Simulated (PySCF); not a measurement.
C2H9AlClN, singlet, at a GFN2-xTB geometry (such geometries of metal compounds can be far from the true shape).

PySCF was given this input:
```python
from pyscf import gto, scf, dft
from pyscf.prop import polarizability

mol = gto.M(
    atom='''
Al   -0.47371196   -0.77013455   -0.54030906
H     0.57268621   -1.91376648   -0.40828582
H    -1.95176524   -1.08915128   -0.16862574
Cl   -0.18453112    0.59829782   -2.02664434
C     1.38545896    0.71558661    1.17702625
N     0.00639818    0.24024414    1.20608605
C    -0.23362360   -0.65845707    2.32862288
H     1.68175779    1.17133757    2.12642065
H     2.03823102   -0.13209520    0.96667918
H     1.50082951    1.44098103    0.37289856
H    -0.61224954    1.04516762    1.30690055
H    -0.02559240   -0.18115368    3.29035190
H     0.40476702   -1.53304539    2.21384604
H    -1.26917915   -0.99207397    2.30028901
''',
    basis='6-31g',
    verbose=4,
)

mf = dft.RKS(mol)
mf.xc = 'pbe0'
mf.kernel()
alpha = mf.Polarizability().polarizability()[2, 2]
print('alpha_zz =', alpha)
```

What number of basis functions does PBE0/6-31G, polarisability run with PySCF give?

71

What polarisability along z does PBE0/6-31G, polarisability give?

61.6 bohr³

What is the computed Mulliken (on the basis functions themselves) charges in atom order (PBE0/6-31G, polarisability)?

Al1 0.60, H2 -0.20, H3 -0.20, Cl4 -0.41, C5 -0.35, N6 -0.76, C7 -0.35, H8 0.19, H9 0.23, H10 0.23, H11 0.39, H12 0.19, H13 0.22, H14 0.23

Give the HOMO energy at the level PBE0/6-31G, polarisability.

-7.43 eV
